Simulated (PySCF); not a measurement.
H4Al2F2O4, singlet, geometry from GFN2-xTB (such geometries of metal compounds can be far from the true shape).

The PySCF input:
```python
from pyscf import gto, scf, dft

mol = gto.Mole()
mol.atom = '''
    Al    1.35802016    0.01634405   -0.02034823
    Al   -1.35802016   -0.01634405    0.02034823
    F    -0.01434739    1.19837546    0.00502590
    O     2.07830970    0.01884421    1.43971609
    H     2.36678436    0.01854016    2.33571943
    O     2.09992097    0.03132440   -1.47436273
    H     2.17978210    0.03621964   -2.41360397
    F     0.01434739   -1.19837546   -0.00502590
    O    -2.09992097   -0.03132440    1.47436273
    H    -2.17978210   -0.03621964    2.41360397
    O    -2.07830970   -0.01884421   -1.43971609
    H    -2.36678436   -0.01854016   -2.33571943
'''
mol.basis = 'sto-3g'
mol.verbose = 4
mol.build()

mf = dft.RKS(mol)
mf.xc = 'pbe0'
mf.kernel()
```

Q: What total energy does PySCF with PBE0/STO-3G give?

A: -1948.892483 Ry

Q: Predict the HOMO energy from PBE0/STO-3G.

A: -2.67 eV

Q: What is the computed HOMO-LUMO gap (PBE0/STO-3G)?

A: 8.88 eV

Q: Give the nuclear repulsion energy at the level PBE0/STO-3G.

A: 600.1596 Eh

Q: What is the computed Mulliken (on the basis functions themselves) charges in atom order (PBE0/STO-3G)?

A: Al1 1.02, Al2 1.02, F3 -0.27, O4 -0.58, H5 0.20, O6 -0.57, H7 0.20, F8 -0.27, O9 -0.57, H10 0.20, O11 -0.58, H12 0.20

Q: What is the computed dipole moment (PBE0/STO-3G)?

A: 0.00 D
